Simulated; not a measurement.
Reactions of BH₆NO₂Si, SMILES `NB(O)O[SiH3]`.

Calculated with an electronic-structure code (gas phase, PBE0-D4/def2-TZVP geometries, no zero-point term in ΔE). CBS: MP2 limit from def2 TZ/QZ plus the TZ coupled-cluster correction, frozen cores. This one scheme is used for every species. Functionals use def2-TZVPP. Each species was taken in one conformer, which may not be the lowest.

| reaction | CCSD/CBS(def2) (kJ/mol) | ωB97M-V (kJ/mol) |
| --- | --- | --- |
| `NB(O)O[SiH3]` + H₂ → `NBO` + silanol | 92 | 93 |
| `NB(O)O[SiH3]` + H₂S → `NB(S)O[SiH3]` + H₂O | 58 | 60 |
| `NB(O)O[SiH3]` + `NCF` → `NB(O)NCF` + silanol | 44 | 42 |
| `NB(O)O[SiH3]` + silanol → `NB(O[SiH3])O[SiH3]` + H₂O | -6 | -4 |
| `NB(O)O[SiH3]` + HCl → `NB(Cl)O[SiH3]` + H₂O | 30 | 31 |

Question: Give the CCSD(T)/CBS values in the same order. (Best estimate.)

Answer: The calculation gave: 94, 54, 42, -7, 28 kJ/mol.

Largest T1 diagnostic: 0.012, for `NB(S)O[SiH3]`.

Wall times of runs on species here: PBE0-D4/def2-TZVP vibrational analysis (11 runs), 0.15 s to 2.7 min each. They ran on 2 to 4 threads of various AMD EPYC, Arm Neoverse and Intel Xeon processors (where recorded), plus one NVIDIA H100 GPU for one of the runs. Some shared hosts and GPUs; development build.
